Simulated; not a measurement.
Starting geometry of a relaxation: [boron monoxide dimer]+ (intended: bonds O1–B2, B2–B3, B3–O4), bond B2-B3 stretched by 0.9 A.

```xyz
4

O     -2.4231    -0.0384    -0.3425
B     -1.2470    -0.0201    -0.1751
B      1.2469     0.0202     0.1752
O      2.4232     0.0384     0.3424
```
Charge +1, spin multiplicity 2.

### Question
Where does a relaxation with PBE/def2-TZVP, unrestricted take it?

### Answer
After 7 energy evaluations the energy has fallen by 69.0 kcal/mol and the intended bonds are there. Against the start: Newly counted as bonds: B2–B3 (2.52 → 1.64 Å). The end point (D∞h): minimum.

Final geometry:
Bond lengths (Å): O1–B2 1.247, B2–B3 1.644, B3–O4 1.247; angles (°): O1–B2–B3 180.0, B2–B3–O4 180.0.

At the end point <S²> = 0.77. This linear structure has bending modes that are not degenerate, as happens for one component of a Π or Δ state; one real determinant describes such a state only in part. The multiplicity was held at 2; other spin states were not compared, and one may lie lower. Bonds are judged by distance (1.2 times the sum of covalent radii, 1.32 for bridging hydrogen, 1.5 where pieces are held stiffly; atoms across a flat four-ring of two O, N, S or halogen bridges, and doubly bridged s-block atoms, are not joined).
